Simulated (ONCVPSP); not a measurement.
## uranium ONCV: all-electron and pseudo phase curves

ONCVPSP 4.0.1 input, shortened (lines: element, Z, core and valence counts, functional; n l f; lmax; l rc ep ncon nbas qcut; lloc lpopt rc5 dvloc0; l nproj debl; icmod fcfact rcfact), PBE, scalar-relativistic:

```
  U 92.00   13    5        4      upf
    1    0    2.00
    2    0    2.00
    2    1    6.00
    3    0    2.00
    3    1    6.00
    3    2   10.00
    4    0    2.00
    4    1    6.00
    4    2   10.00
    4    3   14.00
    5    0    2.00
    5    1    6.00
    5    2   10.00
    5    3    3.00
    6    0    2.00
    6    1    6.00
    6    2    1.00
    7    0    2.00
    3
    0    2.00    0.00    4    8    5.60
    1    2.50    0.00    3    7    4.70
    2    2.80    0.00    5    9    3.20
    3    1.55    0.00    3    8    9.80
    3    5    1.55    0.00
    0    2    1.50
    1    2    3.30
    2    1    0.30
    3    0    1.10
    1    0.20    0.00
```

The phase is arctan(r·R′/R) of the radial function R(r), unwrapped; energies in Ha, scanned from -3 to 5 Ha. A pole is an energy at which the radial function vanishes at the test radius. The pseudo phase is shifted by a multiple of π to meet the all-electron one at the reference energy, and phase errors are pseudo minus all-electron; the curves can meet again beyond the range given. Levels narrower than the energy grid can be missing from the lists of poles.

A narrow feature of the pseudo curve, probably an extra level, lies near 0.02 Ha in the d channel; the grid steps over it, so the window and error are not given (n/a).

**Question.** For each channel, where are the poles, and over which energies does the pseudopotential scatter like the atom?

**Answer.**

| channel | radius (bohr) | reference energy (Ha) | poles, all-electron | poles, pseudo | unbroken range about the reference energy with phases within 0.05 rad | phase error 1 Ha above the reference energy (rad) |
| --- | --- | --- | --- | --- | --- | --- |
| s | 2.03 | -0.16 | -1.10 | -1.10 | the whole range | -0.000 |
| p | 2.53 | -0.85 | -0.48, 3.92 | -0.48, 0.90, 3.91 | below 0.6 | -0.007 |
| d | 2.84 | -0.09 | 0.59, 4.12 | 0.65, 4.24 | n/a | n/a |
| f | 1.57 | -0.12 | 1.13 | 1.21 | below 2.4 | +0.011 |

Note: ghosts flagged at negative energy: s at -180.8 eV; GHOST(+) flagged for d at 0.92 eV, p at 24.1 eV. A true bound ghost makes a file unfit for plane-wave use.

Phases in the d channel:

```csv
E (Ha),all-electron,pseudo
-2.98,1.395,1.394
-2.76,1.386,1.385
-2.54,1.375,1.375
-2.32,1.363,1.362
-2.10,1.348,1.347
-1.88,1.330,1.329
-1.66,1.306,1.305
-1.44,1.275,1.273
-1.22,1.232,1.229
-1.00,1.165,1.161
-0.78,1.048,1.041
-0.56,0.796,0.782
-0.34,0.105,0.083
-0.12,-0.872,-0.873
0.10,-1.281,-1.257
0.32,-1.453,-1.437
0.54,-1.553,-1.535
0.76,-1.627,-1.605
0.98,-1.696,-1.668
1.20,-1.776,-1.734
1.42,-1.892,-1.820
1.64,-2.118,-1.962
1.86,-2.721,-2.272
2.08,-3.763,-3.115
2.30,-4.236,-3.994
2.52,-4.419,-4.319
2.74,-4.512,-4.458
2.96,-4.570,-4.536
3.18,-4.611,-4.586
3.40,-4.641,-4.623
3.62,-4.666,-4.651
3.84,-4.688,-4.675
4.06,-4.707,-4.696
4.28,-4.726,-4.716
4.50,-4.745,-4.735
4.72,-4.764,-4.755
4.94,-4.786,-4.778
```

The phases are scanned on a grid, which can step over a narrow ghost, so a range of agreement may be shorter than given.

Time and hardware: the ONCVPSP run behind this needed 5.3 s of wall time on one thread (processor not recorded).
